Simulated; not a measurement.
The numbers below are computed, except where a source is named.
Question: All-electron atom: the polonium ion Po53+ in [Ar] 3d10 4s2 4p1. Code: a radial shooting solver on a logarithmic mesh with Libxc functionals. Model: scalar-relativistic Kohn-Sham, LB94 model potential, spin-polarised, spherical densities, finite nucleus; open shells are filled with parallel spins first (spin-orbit coupling, left out, can overturn this in heavy ions); Fermi nuclear charge, rms radius 5.5628 fm. Some entries of the table are withheld. Estimate them.

orbital,occ.,eigenvalue (eV),<1/r> (bohr^-1),<r^2> (bohr^2)
1s up,1,-96511.93,105.3,0.0003346
1s down,1,-96511.84,105.3,0.0003346
2s up,1,-19855.72,24.80,0.005038
2s down,1,-19854.94,24.80,0.005038
2p up,3,-17389.69,21.62,0.004319
2p down,3,-17388.54,21.62,0.004319
3s up,1,-6926.866,9.333,0.03142
3s down,1,-6926.576,9.329,0.03144
3p up,3,-6219.010,8.430,0.03234
3p down,3,-6218.840,8.426,0.03237
3d up,5,-5543.987,7.905,0.02639
3d down,5,-5543.763,7.903,0.02641
4s up,1,(1),4.615,0.1206
4s down,1,(2),4.626,0.1203
4p up,1,-3141.980,4.261,0.1291
4p down,0,-3140.736,4.272,0.1288
4d up,0,-2877.127,4.013,(3)
4d down,0,-2876.383,4.023,(4)
5s up,0,-2038.106,2.762,0.3317
5s down,0,-2035.583,2.757,0.3321

Answer: 
(1) 4s up eigenvalue (eV): -3410.311
(2) 4s down eigenvalue (eV): -3409.590
(3) 4d up <r^2> (bohr^2): 0.1261
(4) 4d down <r^2> (bohr^2): 0.1256

The calculation behind this took 0.14 s (wall time) on one thread (processor not recorded).
